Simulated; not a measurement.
Species: Ra76+. Configuration: [Ne] 3s2. All-electron calculation, scalar-relativistic Kohn-Sham, PBEsol, spin-unpolarised, spherical densities, point nucleus. Program: a radial shooting solver on a logarithmic mesh with Libxc functionals.

Radial electron density D(r) = 4 pi r^2 rho(r):

r (bohr),D(r) (e/bohr)
0.0005693,8.063
0.0006317,9.350
0.0007065,10.95
0.000784,12.66
0.0008699,14.62
0.000973,17.04
0.00108,19.61
0.001198,22.51
0.00134,26.04
0.001487,29.74
0.00165,33.87
0.001831,38.45
0.002048,43.89
0.002272,49.43
0.002521,55.42
0.00282,62.34
0.003129,69.14
0.003472,76.22
0.003883,84.03
0.004309,91.28
0.004781,98.34
0.005348,105.5
0.005934,111.4
0.006584,116.4
0.007364,120.4
0.008171,122.7
0.009067,123.3
0.01014,122.2
0.01125,119.5
0.01249,115.6
0.01397,110.5
0.0155,105.6
0.0172,101.5
0.01908,98.87
0.02134,98.72
0.02368,101.6
0.02628,107.4
0.02939,116.4
0.03261,126.0
0.03618,135.2
0.04047,142.2
0.04491,144.0
0.04983,139.9
0.05574,128.5
0.06185,112.3
0.06862,92.91
0.07676,71.55
0.08517,54.10
0.0945,40.74
0.1057,31.40
0.1173,26.41
0.1301,23.28
0.1456,20.15
0.1615,16.56
0.1792,12.38
0.1989,8.223
0.2224,4.560
0.2468,2.263
0.2739,0.9553
0.3063,0.3096
0.3399,0.08883
0.3771,0.02058
0.4218,0.003273
0.4681,0.0004529

D(r) has 2 maxima, at r = 0.00899, 0.0442 bohr, and minima at 0.0203 bohr, inside which lie 1.97 electrons.

The calculation behind this took 0.05 s of wall time on one thread (processor not recorded).
